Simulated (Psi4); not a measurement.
CF3O2S (SMILES O=[S](=O)C(F)(F)F), doublet, at a GFN2-xTB geometry. Base run: Psi4 1.11 with HF/6-31G.

Psi4 was given this input:
```
memory 2 GB

molecule mol {
0 2
O     1.367582   -1.429716    0.045122
S     1.110873   -0.065506   -0.335702
O     1.645659    0.981520    0.494802
C    -0.927084    0.110382   -0.018583
F    -1.170595   -0.099729    1.258641
F    -1.310479    1.327122   -0.367636
F    -1.554191   -0.786130   -0.761744
}

set {
  basis 6-31g
  reference uhf
  stability_analysis check
  scf_type pk
}

energy('scf')
print_variables()
```

The bond that is stretched is that between atoms 5 and 4. A test that says stable can miss a lower solution.

Variants of this job, named by their change:

```json
[
 {"change": "base", "ΔE vs base (mEh)": "0.000", "<S^2>": "0.849", "outcome": "converged"},
 {"change": "stability_analysis = follow; reference = uhf", "ΔE vs base (mEh)": "-3.619", "<S^2>": "0.887", "outcome": "converged"},
 {"change": "bond × 1.25", "ΔE vs base (mEh)": "44.637", "<S^2>": "0.880", "outcome": "converged"},
 {"change": "stability_analysis = follow; reference = uhf; bond × 1.25", "ΔE vs base (mEh)": "39.425", "<S^2>": "0.928", "outcome": "converged"},
 {"change": "bond × 1.5", "ΔE vs base (mEh)": "122.0", "<S^2>": "0.871", "outcome": "converged"},
 {"change": "stability_analysis = follow; reference = uhf; bond × 1.5", "ΔE vs base (mEh)": "-", "<S^2>": "-", "outcome": "not converged"},
 {"change": "bond × 1.8", "ΔE vs base (mEh)": "198.1", "<S^2>": "0.887", "outcome": "converged"},
 {"change": "stability_analysis = follow; reference = uhf; bond × 1.8", "ΔE vs base (mEh)": "-", "<S^2>": "-", "outcome": "not converged"},
 {"change": "bond × 2.2", "ΔE vs base (mEh)": "268.2", "<S^2>": "0.903", "outcome": "converged"},
 {"change": "stability_analysis = follow; reference = uhf; bond × 2.2", "ΔE vs base (mEh)": "-", "<S^2>": "-", "outcome": "not converged"},
 {"change": "bond × 3.0", "ΔE vs base (mEh)": "333.0", "<S^2>": "1.097", "outcome": "converged"},
 {"change": "stability_analysis = follow; reference = uhf; bond × 3.0", "ΔE vs base (mEh)": "-", "<S^2>": "-", "outcome": "not converged"}
]
```

Psi4 reported an instability in these rows: base; stability_analysis = follow; reference = uhf; bond × 1.25; stability_analysis = follow; reference = uhf; bond × 1.25; bond × 1.5; stability_analysis = follow; reference = uhf; bond × 1.5; bond × 1.8; stability_analysis = follow; reference = uhf; bond × 1.8; bond × 2.2; stability_analysis = follow; reference = uhf; bond × 2.2; bond × 3.0; stability_analysis = follow; reference = uhf; bond × 3.0 (restricted rows aren't judged here).

On stretching, the SCF can end on different states; <S^2> shows the spin contamination of each.
